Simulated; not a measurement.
Z-matrix (Å, degrees):
```
C
C 1 1.524
H 1 1.092 2 111.2
H 1 1.092 2 111.8 3 -120.6
H 1 1.093 2 111.3 3 119.2
B 2 1.567 1 116.5 3 -55.9
H 2 1.102 1 109.9 3 63.8
H 2 1.097 1 111.2 3 178.1
C 6 1.567 2 124.0 1 -163.0
F 6 1.337 2 118.0 1 17.0
C 9 1.524 6 116.5 2 -162.9
H 9 1.102 6 105.3 2 75.0
H 9 1.097 6 109.2 2 -35.8
H 11 1.092 9 111.8 6 -176.5
H 11 1.092 9 111.2 6 -55.9
H 11 1.093 9 111.3 6 63.3
```

Total charge 0; spin multiplicity 1.

**Question.** List the r2SCAN/def2-TZVPP orbital energies in eV. (Estimate.)

**Answer.** Computed: Occupied: -666.09, -272.70, -272.70, -272.51, -272.51, -181.16, -31.46, -19.83, -19.56, -16.42, -15.60, -13.40, -11.80, -11.62, -11.00, -10.74, -10.58, -9.89, -9.66, -9.06, -8.67, -8.43, -8.36, -6.98. Lowest empty: -0.50, 0.72, 1.90, 2.04, 2.32, 2.96, 3.35, 3.38.
